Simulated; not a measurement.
Reactions of CH3Br2In (`[CH3][In]([Br])[Br]`).

Program: an electronic-structure code. Geometries: PBE0-D4/def2-TZVP. ΔE: electronic, gas phase. CCSD(T)/CBS is the MP2 limit (def2-TZVPP, def2-QZVPP) plus CCSD(T) − MP2 in def2-TZVPP, frozen cores. This one scheme is used for every species. def2 core potentials past Kr. For Br, In outer-core shells are correlated without core-valence functions, which leaves a few kJ/mol of doubt a bond. Scalar relativity is left out up to krypton. One conformer a species, not always the lowest.

| reaction | HF/CBS(def2) (kcal/mol) |
| --- | --- |
| `[CH3][In]([Br])[Br]` + `SS` → `S[S][In]([Br])[Br]` + CH₄ | -21.3 |
| `[CH3][In]([Br])[Br]` + `CC[BH][AlH2]` → `CC[BH][AlH][CH3]` + `[Br][InH][Br]` | -0.1 |
| `[CH3][In]([Br])[Br]` + HCl → `[CH3][In]([Cl])[Br]` + HBr | 4.5 |
| `[CH3][In]([Br])[Br]` + NH₃ → `[NH2][In]([Br])[Br]` + CH₄ | -5.6 |
| `[CH3][In]([Br])[Br]` + `CNC` → `C[N](C)[In]([CH3])[Br]` + HBr | 39.0 |
| `[CH3][In]([Br])[Br]` + H₂O → `[OH][In]([Br])[Br]` + CH₄ | -9.2 |

(1) Give the CCSD(T)/CBS values in the same order. (An estimate is asked.)

Largest T1 diagnostic: 0.013, for `C[N](C)[In]([CH3])[Br]`.

Answers

(1) The program gave: -22.0, 0.8, 4.8, -4.7, 28.6, -7.0 kcal/mol.

Wall-clock times of runs on species here: PBE0-D4/def2-TZVP vibrational analysis (14 runs), 0.8 s to 7.3 min each. They ran on 2 to 4 threads of various AMD EPYC and Arm Neoverse processors (where recorded), plus one NVIDIA H100 GPU for one of the runs. Some shared hosts and GPUs; development build.
